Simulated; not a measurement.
Someone proposes this structure and relaxes it. C2H6OSi2, drawn as OC[Si@H]1[C][SiH2]1.

```xyz
11

O     -1.5723    -0.8367     0.8224
C      1.3355     0.2502     1.5199
Si     1.9684    -0.4819    -0.0528
Si     0.2718     1.0132     0.2116
C     -1.3417     0.1424    -0.1495
H     -2.4316    -1.2683     0.5772
H      1.4207    -1.7898    -0.4424
H      3.1307     0.1797    -0.6638
H      0.6585     2.2230    -0.5289
H     -1.2784    -0.3244    -1.1564
H     -2.1616     0.8927    -0.1373
```
Charge 0, spin multiplicity 1.

Does this structure survive relaxation with PBE/def2-TZVP, restricted, and what comes out?

After 33 energy evaluations the energy has fallen by 2.61 eV and it rearranges, SMILES OC[SiH]=C=[SiH2]. Against the intended bonding: No longer counted as bonds: Si3–Si4 (2.28 → 3.37 Å). The end point (Cs): minimum.

Final geometry:
Bonds (Å): O1–C5 1.422, O1–H6 0.972, C2–Si3 1.686, C2–Si4 1.685, Si3–H7 1.492, Si3–H8 1.492, Si4–C5 1.898, Si4–H9 1.495, C5–H10 1.111, C5–H11 1.111; angles (°): C5–O1–H6 107.8, Si3–C2–Si4 176.9, C2–Si3–H7 123.8, C2–Si3–H8 123.8, H7–Si3–H8 112.4, C2–Si4–C5 128.0, C2–Si4–H9 123.4, C5–Si4–H9 108.7, O1–C5–Si4 112.0, O1–C5–H10 112.6, O1–C5–H11 112.6, Si4–C5–H10 106.6, Si4–C5–H11 106.6, H10–C5–H11 106.0.

Another start of this set ends 3.56 eV lower at this level (C1=C[SiH2][SiH2]O1; Cs). Bonds are judged by distance (1.2 times the sum of covalent radii, 1.32 for bridging hydrogen, 1.5 where pieces are held stiffly; atoms across a flat four-ring of two O, N, S or halogen bridges, and doubly bridged s-block atoms, are not joined).
